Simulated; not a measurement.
Reaction (formal exchange of groups at a C–Si bond): `C[Si](N)(N)N` + `C/C=C/I` → `C/C=C(\C)I` + `N[SiH](N)N`

Program: an electronic-structure code. Geometries: PBE0-D4/def2-TZVP. ΔE: electronic, gas phase. CCSD(T)/CBS is the MP2 limit (def2-TZVPP, def2-QZVPP) plus CCSD(T) − MP2 in def2-TZVPP, frozen cores. Double bonds are as drawn, so ΔE can hold a change between cis and trans. Functionals use def2-TZVPP. B3LYP here is the variant with VWN-RPA as its local correlation; programs differ in this. HSE06 is defined as in plane-wave codes. Elements past krypton have def2 core potentials. For I outer-core shells are correlated without core-valence functions, which leaves a few kJ/mol of doubt a bond. Each species was taken in one conformer, which may not be the lowest.

(1) Is it downhill or uphill in electronic energy at CCSD(T)/CBS, and by how much? (Estimate.)

(2) What do these levels give: LDA (SPW92), PBE-D4, B97M-V, HSE06-D4, BLYP, PBE0, B3LYP, CAM-B3LYP, MP2/def2-QZVPP, HF/CBS(def2), MP2/CBS(def2), CCSD/CBS(def2)? (Best estimate.)

Largest T1 diagnostic among the species: 0.010.

## Answers

(1) Computed: Uphill: ΔE = +0.35 eV.

(2) The calculation gave: LDA (SPW92) 0.27, PBE-D4 0.34, B97M-V 0.37, HSE06-D4 0.35, BLYP 0.36, PBE0 0.35, B3LYP 0.36, CAM-B3LYP 0.36, MP2/def2-QZVPP 0.31, HF/CBS(def2) 0.38, MP2/CBS(def2) 0.31, CCSD/CBS(def2) 0.36 eV.

At CCSD(T), def2-SVP lies −0.12 eV from the extrapolated value and def2-TZVPP +0.00 eV. Leaving LDA and LC-ωPBE aside and taking each functional with its dispersion term where it has one, the values, not all of them listed here, spread over 0.05 eV, from PBE-D4 to ωB97M-V. LDA lies −0.07 eV from PBE without D4.

Wall-clock times of runs on species here (9 to 14 atoms): LC-wPBE/def2-TZVPP single point (3 runs), 1.9 to 3.7 s each; CCSD(T)/def2-SVP single point (4 runs), 2.7 to 12 s each; MP2/def2-QZVPP single point (4 runs), 16 to 28 s each; CCSD(T)/def2-TZVPP single point (4 runs), 83 s to 4.5 min each. They ran on 4 threads of various AMD EPYC, Arm Neoverse and Intel Xeon processors. The hosts were shared with other jobs. The program was a development build.
